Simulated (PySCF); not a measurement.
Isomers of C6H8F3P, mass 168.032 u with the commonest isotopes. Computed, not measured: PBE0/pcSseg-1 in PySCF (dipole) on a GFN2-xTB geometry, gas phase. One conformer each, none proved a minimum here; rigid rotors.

Question: Order these by radius of gyration √(Σ m r²/M), smallest first.
A. `[CH3:1][C:2]1=[CH:3][CH2:4][P:5]([C:6]([F:7])([F:8])[F:9])[CH2:10]1` with C2–C3–C4–P5 9°, C3–C4–P5–C6 84°, C4–P5–C10–C2 12°, C1–C2–C10–P5 172°
B. `[CH3:1][CH:2]([CH3:3])[C:4]1=[CH:5][P:6]1[C:7]([F:8])([F:9])[F:10]` with C1–C2–C4–C5 -8°
C. `[CH3:1][C:2]1=[CH:3][P:4]([C:5]([F:6])([F:7])[F:8])[CH2:9][CH2:10]1` with C2–C3–P4–C5 90°, C3–P4–C9–C10 13°, P4–C9–C10–C2 -15°, C1–C2–C10–C9 -170°
D. `[CH3:1][CH:2]([CH3:3])[P:4]1[CH:5]=[C:6]1[C:7]([F:8])([F:9])[F:10]` with C1–C2–P4–C5 -27°
E. `[CH:1]#[C:2][P:3]([CH3:4])[CH2:5][CH2:6][C:7]([F:8])([F:9])[F:10]` with C2–P3–C5–C6 -72°, P3–C5–C6–C7 -179°
F. `[CH3:1][C:2]1=[C:3]([C:4]([F:5])([F:6])[F:7])[CH2:8][CH2:9][PH:10]1` with C2–C3–C8–C9 17°, C3–C8–C9–P10 -24°, C8–C9–P10–C2 21°, C1–C2–P10–C9 169°

Answer: A (2.090 Å), C (2.113 Å), F (2.208 Å), D (2.250 Å), B (2.292 Å), E (2.566 Å).

Question: Order these by out-of-plane moment Σ m c² = (Ia + Ib − Ic)/2, largest first.
A. `[CH3:1][CH:2]([CH3:3])[P:4]1[CH:5]=[C:6]1[C:7]([F:8])([F:9])[F:10]` with C1–C2–P4–C5 -27°
B. `[CH:1]#[C:2][P:3]([CH3:4])[CH2:5][CH2:6][C:7]([F:8])([F:9])[F:10]` with C2–P3–C5–C6 -72°, P3–C5–C6–C7 -179°
C. `[CH3:1][C:2]1=[CH:3][P:4]([C:5]([F:6])([F:7])[F:8])[CH2:9][CH2:10]1` with C2–C3–P4–C5 90°, C3–P4–C9–C10 13°, P4–C9–C10–C2 -15°, C1–C2–C10–C9 -170°
D. `[CH3:1][P:2]1[CH2:3][CH:4]=[C:5]([C:6]([F:7])([F:8])[F:9])[CH2:10]1` with C1–P2–C3–C4 -80°, P2–C3–C4–C5 -13°, C4–C5–C10–P2 14°, C1–P2–C10–C5 80°
E. `[CH3:1][P:2]([C:3]([F:4])=[C:5]([F:6])[F:7])[CH:8]1[CH2:9][CH2:10]1` with C1–P2–C3–F4 5°, C1–P2–C8–C9 -163°
F. `[CH3:1][CH:2]([CH3:3])[C:4]1=[CH:5][P:6]1[C:7]([F:8])([F:9])[F:10]` with C1–C2–C4–C5 -8°
G. `[CH3:1][C:2]1=[CH:3][CH2:4][P:5]([C:6]([F:7])([F:8])[F:9])[CH2:10]1` with C2–C3–C4–P5 9°, C3–C4–P5–C6 84°, C4–P5–C10–C2 12°, C1–C2–C10–P5 172°
H. `[CH3:1][C:2]1=[C:3]([C:4]([F:5])([F:6])[F:7])[CH2:8][CH2:9][PH:10]1` with C2–C3–C8–C9 17°, C3–C8–C9–P10 -24°, C8–C9–P10–C2 21°, C1–C2–P10–C9 169°

Answer: F (116.76 u·Å²), G (109.81 u·Å²), A (108.67 u·Å²), C (106.83 u·Å²), D (92.08 u·Å²), B (70.76 u·Å²), H (52.23 u·Å²), E (49.91 u·Å²).

Question: Order these by rotational constant C, largest first.
A. `[CH3:1][C:2]1=[C:3]([C:4]([F:5])([F:6])[F:7])[CH2:8][CH2:9][PH:10]1` with C2–C3–C8–C9 17°, C3–C8–C9–P10 -24°, C8–C9–P10–C2 21°, C1–C2–P10–C9 169°
B. `[CH3:1][P:2]([C:3]([F:4])=[C:5]([F:6])[F:7])[CH:8]1[CH2:9][CH2:10]1` with C1–P2–C3–F4 5°, C1–P2–C8–C9 -163°
C. `[CH3:1][C:2]1=[CH:3][CH2:4][P:5]([C:6]([F:7])([F:8])[F:9])[CH2:10]1` with C2–C3–C4–P5 9°, C3–C4–P5–C6 84°, C4–P5–C10–C2 12°, C1–C2–C10–P5 172°
D. `[CH3:1][C:2]1=[CH:3][P:4]([C:5]([F:6])([F:7])[F:8])[CH2:9][CH2:10]1` with C2–C3–P4–C5 90°, C3–P4–C9–C10 13°, P4–C9–C10–C2 -15°, C1–C2–C10–C9 -170°
E. `[CH3:1][CH:2]([CH3:3])[P:4]1[CH:5]=[C:6]1[C:7]([F:8])([F:9])[F:10]` with C1–C2–P4–C5 -27°
F. `[CH:1]#[C:2][P:3]([CH3:4])[CH2:5][CH2:6][C:7]([F:8])([F:9])[F:10]` with C2–P3–C5–C6 -72°, P3–C5–C6–C7 -179°

Answer: C (809.8 MHz), D (785.2 MHz), E (680.8 MHz), A (658.7 MHz), B (624.5 MHz), F (487.8 MHz).

| SMILES | point group | Ia (u·Å²) | Ib (u·Å²) | Ic (u·Å²) | κ | μa (D) | μb (D) | μc (D) |
| --- | --- | --- | --- | --- | --- | --- | --- | --- |
| CC1=C(C(F)(F)F)CCP1 | C1 | 262.89 | 608.76 | 767.19 | -0.73 | 1.79 | 0.61 | 0.42 |
| CC(C)P1C=C1C(F)(F)F | C1 | 270.20 | 689.49 | 742.34 | -0.91 | 2.43 | 0.36 | 1.22 |
| CC1=CCP(C(F)(F)F)C1 | C1 | 265.00 | 578.72 | 624.10 | -0.88 | 2.77 | 0.48 | 0.15 |
| CC1=CP(C(F)(F)F)CC1 | C1 | 256.72 | 600.58 | 643.63 | -0.90 | 3.32 | 0.64 | 0.54 |
| CC(C)C1=CP1C(F)(F)F | C1 | 242.72 | 756.49 | 765.68 | -0.99 | 3.20 | 0.68 | 0.09 |
| CP(C(F)=C(F)F)C1CC1 | C1 | 325.74 | 583.29 | 809.21 | -0.48 | 1.97 | 0.30 | 0.70 |
| CP1CC=C(C(F)(F)F)C1 | C1 | 226.09 | 731.73 | 773.67 | -0.95 | 1.94 | 0.91 | 0.66 |
| C#CP(C)CCC(F)(F)F | C1 | 254.45 | 923.04 | 1035.97 | -0.92 | 2.17 | 0.14 | 0.48 |

Cost: 8 timed runs behind this (PBE0/pcSseg-1 NMR shielding; inputs of 18 atoms) took 48 s to 2.1 min of wall time each (median 54 s), on one thread of Arm Neoverse V1 or Arm Neoverse V2 (where recorded). Some hosts were shared with other jobs.
